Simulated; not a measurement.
The bohrium ion Bh11+, configuration [Xe] 4f14 5d10 5f10 6s1.5 6p6 6d0.5 (fractional occupations, a model configuration). Method: scalar-relativistic Kohn-Sham, PBEsol, spin-polarised, spherical densities, finite nucleus; open shells are filled with parallel spins first (spin-orbit coupling, left out, can overturn this in heavy ions); Fermi nuclear charge, rms radius 5.97 fm (estimated from 0.836 A^(1/3) + 0.57 fm); computed with a radial shooting solver on a logarithmic mesh with Libxc functionals.

Unscreened Slater integrals over Kohn-Sham orbitals (cm^-1). They are taken over the spin-up orbitals.

integral,value
"F0(6d,6d)",140850
"F2(6d,6d)",77511
"F4(6d,6d)",53762
"F0(6d,6p)",152400
"F2(6d,6p)",80476
"G1(6d,6p)",93728
"G3(6d,6p)",60402
"F0(6d,5f)",168780
"F2(6d,5f)",60483
"F4(6d,5f)",32621
"G1(6d,5f)",21090
"G3(6d,5f)",20120
"G5(6d,5f)",16678
"F0(6d,6s)",160110
"G2(6d,6s)",51246
"F0(6p,6p)",169370
"F2(6p,6p)",93692
"F0(6p,5f)",195350
"F2(6p,5f)",82683
"G2(6p,5f)",39430
"G4(6p,5f)",32139
"F0(6p,6s)",181830
"G1(6p,6s)",111620
"F0(5f,5f)",260160
"F2(5f,5f)",133990
"F4(5f,5f)",89823
"F6(5f,5f)",66938
"F0(5f,6s)",220380
"G3(5f,6s)",58037
"F0(6s,6s)",199610

Derived for the open shells (J is the average intra-shell exchange parameter used in DFT+U). 5f: F4/F2 = 0.670, F6/F2 = 0.500, J = (286 F2 + 195 F4 + 250 F6)/6435 = 11280 cm^-1. 6d: Racah B = F2/49 - 5 F4/441 = 972.3 cm^-1, C = 35 F4/441 = 4267 cm^-1, C/B = 4.39, F4/F2 = 0.694, J = (F2 + F4)/14 = 9377 cm^-1.

Timing: the calculation behind this took 0.32 s on one thread (processor not recorded).
